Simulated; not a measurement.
Born–Oppenheimer molecular dynamics of BF3H3N (8 atoms, charge 0, multiplicity 1). It starts at the highest image of a converged band. Of that band: Neighbouring images differ by up to 1.2 eV, so the band resolves the path poorly. A vibrational analysis at the climbing image gives one clearly imaginary mode, 1516i cm⁻¹: a first-order saddle point.

Method: RHF/def2-SVP.

```yaml
ensemble: NVE (velocity Verlet)
time_step: 0.5 fs
steps_asked: 200
starting_velocities_drawn_for: 100 K
seed: 2541
```

Frames 5 fs apart, positions in Å, forces in eV/Å.

Velocities at 20 fs (Å/ps):

```
B -3.74 28.47 -7.12
N 0.77 -3.19 4.25
H 1.11 -24.79 1.52
H -4.30 -23.12 2.81
F -1.25 -1.21 1.36
F 1.60 -1.86 1.50
F 1.14 -8.61 -6.58
H 4.36 7.10 83.13
```

```xyz
8
Properties=species:S:1:pos:R:3:forces:R:3 time_fs=20 energy_less_start_eV=-0.989 T=1376
B -0.053 0.208 0.204 -0.35 3.99 -0.44
N -0.023 0.160 1.799 0.68 2.19 3.03
H -0.813 -0.232 2.290 0.24 -0.77 -0.17
H 0.879 -0.109 2.228 -1.13 -0.42 -0.59
F 1.146 -0.070 -0.318 -0.03 -0.44 0.21
F -1.110 -0.422 -0.364 0.65 0.53 0.82
F -0.179 1.772 0.305 -0.28 -2.41 -1.67
H -0.096 1.207 2.080 0.22 -2.67 -1.20
8
Properties=species:S:1:pos:R:3:forces:R:3 time_fs=25 energy_less_start_eV=-1.609 T=2172
B -0.073 0.382 0.166 0.56 -1.88 -0.18
N -0.020 0.158 1.847 -0.57 -4.18 -0.20
H -0.759 -0.412 2.245 -0.12 0.04 -0.49
H 0.804 -0.286 2.186 0.83 -0.42 -0.29
F 1.139 -0.077 -0.309 -0.74 0.57 0.46
F -1.097 -0.426 -0.350 0.94 1.78 1.02
F -0.176 1.716 0.261 -0.66 0.78 -1.55
H -0.058 0.975 2.331 -0.24 3.30 1.23
8
Properties=species:S:1:pos:R:3:forces:R:3 time_fs=30 energy_less_start_eV=-0.796 T=1131
B -0.080 0.499 0.122 1.53 -11.94 -0.32
N -0.021 0.120 1.912 0.46 -0.25 1.73
H -0.734 -0.581 2.104 -0.43 0.97 0.20
H 0.803 -0.480 2.058 -0.15 1.28 0.01
F 1.122 -0.077 -0.295 -0.63 1.18 0.37
F -1.073 -0.407 -0.325 0.55 2.17 0.77
F -0.181 1.680 0.199 -1.36 9.34 -0.78
H -0.044 0.962 2.606 0.03 -2.76 -1.98
8
Properties=species:S:1:pos:R:3:forces:R:3 time_fs=35 energy_less_start_eV=-1.534 T=2076
B -0.059 0.409 0.075 -0.04 1.47 1.37
N -0.018 0.058 1.987 -0.02 -3.01 -4.24
H -0.797 -0.566 2.007 -0.21 -0.26 0.57
H 0.831 -0.466 1.935 0.29 -0.22 0.68
F 1.101 -0.065 -0.277 1.86 -0.31 -0.36
F -1.044 -0.365 -0.290 -1.61 -0.39 -0.25
F -0.202 1.735 0.125 -0.26 -0.01 -0.57
H -0.032 0.684 2.688 -0.01 2.73 2.80
8
Properties=species:S:1:pos:R:3:forces:R:3 time_fs=40 energy_less_start_eV=-0.773 T=1098
B -0.037 0.334 0.059 -0.74 8.24 2.40
N -0.015 -0.026 2.028 -0.52 1.81 1.30
H -0.876 -0.574 2.035 1.21 -0.39 0.34
H 0.882 -0.480 1.966 -0.57 -0.86 0.54
F 1.103 -0.056 -0.264 4.08 -1.40 -0.94
F -1.036 -0.328 -0.259 -3.95 -2.66 -1.13
F -0.226 1.800 0.045 0.49 -3.62 0.02
H -0.016 0.585 2.908 0.01 -1.12 -2.52
8
Properties=species:S:1:pos:R:3:forces:R:3 time_fs=45 energy_less_start_eV=-1.524 T=2059
B -0.030 0.420 0.087 -0.72 2.94 -0.18
N -0.014 -0.094 2.066 1.24 -0.31 -1.44
H -0.786 -0.710 2.138 -0.76 -0.54 0.06
H 0.822 -0.669 2.114 -0.27 0.12 -0.06
F 1.150 -0.061 -0.260 0.28 0.28 0.26
F -1.071 -0.318 -0.240 -0.45 -0.24 0.04
F -0.244 1.822 -0.035 0.79 -3.25 0.77
H 0.001 0.458 2.885 -0.11 0.99 0.56
8
Properties=species:S:1:pos:R:3:forces:R:3 time_fs=50 energy_less_start_eV=-0.897 T=1254
B -0.037 0.563 0.114 0.30 -6.48 -1.94
N -0.004 -0.168 2.089 -0.73 -0.68 0.69
H -0.753 -0.868 2.245 -0.13 1.59 -0.50
H 0.735 -0.839 2.248 0.94 0.82 -0.40
F 1.202 -0.063 -0.254 -2.61 2.22 1.14
F -1.114 -0.312 -0.220 1.93 2.04 0.81
F -0.254 1.808 -0.106 0.34 1.08 0.84
H -0.005 0.471 2.893 -0.05 -0.58 -0.65
8
Properties=species:S:1:pos:R:3:forces:R:3 time_fs=55 energy_less_start_eV=-0.830 T=1167
B -0.039 0.579 0.101 0.56 -7.05 -2.04
N 0.003 -0.252 2.113 0.60 2.61 0.92
H -0.822 -0.787 2.260 -0.52 -0.53 -0.24
H 0.812 -0.836 2.298 -0.30 0.22 -0.31
F 1.223 -0.039 -0.234 -3.03 2.21 1.07
F -1.134 -0.283 -0.192 2.14 1.90 0.70
F -0.258 1.803 -0.166 0.33 1.70 0.88
H -0.021 0.476 2.858 0.21 -1.06 -0.97
8
Properties=species:S:1:pos:R:3:forces:R:3 time_fs=60 energy_less_start_eV=-1.103 T=1518
B -0.030 0.457 0.044 0.02 2.16 -1.17
N 0.010 -0.309 2.138 -0.84 0.88 -1.65
H -0.904 -0.752 2.207 1.13 -0.69 0.00
H 0.863 -0.808 2.280 -0.33 -1.01 -0.02
F 1.208 0.011 -0.201 -1.19 0.25 0.20
F -1.130 -0.233 -0.155 0.18 -0.71 -0.18
F -0.258 1.814 -0.215 0.98 -2.48 1.42
H 0.000 0.408 2.791 0.05 1.59 1.39
8
Properties=species:S:1:pos:R:3:forces:R:3 time_fs=65 energy_less_start_eV=-0.565 T=829
B -0.021 0.375 -0.037 -1.03 7.63 0.41
N 0.013 -0.339 2.150 0.48 2.05 0.99
H -0.836 -0.884 2.161 0.15 0.37 0.54
H 0.815 -0.949 2.256 -0.35 0.41 0.26
F 1.180 0.064 -0.166 2.75 -1.86 -0.76
F -1.124 -0.191 -0.120 -2.69 -3.17 -0.85
F -0.246 1.798 -0.247 0.94 -2.94 0.94
H 0.036 0.475 2.848 -0.25 -2.49 -1.52
8
Properties=species:S:1:pos:R:3:forces:R:3 time_fs=70 energy_less_start_eV=-0.899 T=1259
B -0.034 0.446 -0.113 -1.22 3.20 0.96
N 0.021 -0.352 2.161 0.07 -2.90 -2.82
H -0.766 -0.956 2.222 -1.16 0.40 0.20
H 0.735 -1.036 2.285 1.11 0.38 0.22
F 1.182 0.096 -0.140 1.77 -1.76 -0.80
F -1.147 -0.186 -0.095 -0.77 -2.02 -0.89
F -0.223 1.748 -0.267 0.19 0.34 0.07
H 0.029 0.305 2.834 0.02 2.35 3.07
8
Properties=species:S:1:pos:R:3:forces:R:3 time_fs=75 energy_less_start_eV=-0.275 T=457
B -0.067 0.563 -0.163 1.45 -10.93 2.62
N 0.030 -0.385 2.159 -0.95 0.81 4.30
H -0.856 -0.914 2.330 1.52 0.40 -0.67
H 0.819 -1.014 2.354 -0.81 0.31 -0.46
F 1.204 0.107 -0.123 -1.59 -0.31 -0.95
F -1.180 -0.205 -0.082 1.60 0.42 -1.15
F -0.199 1.714 -0.287 -1.46 10.57 -1.29
H 0.023 0.232 3.051 0.24 -1.29 -2.41
```

Of the whole run (100 fs, mean temperature of the second half 1053 K): The conserved energy stayed within 0.67 meV per atom of its start (net change -0.16 meV per atom), so the integration is sound. The kinetic energy rose, since the run started high on the potential surface and went downhill. It ends in pieces (BF3 + H3N), so much of that is their flight and rotation, not heat. A run of 0.1 ps of so small a system gives no equilibrium averages. The orbitals stay closed-shell, which can raise the energy where a bond breaks towards radicals; this wasn't checked here.

The run took 2.4 min on 2 threads of Arm Neoverse V1, on a shared host, peak memory 0.14 GiB.
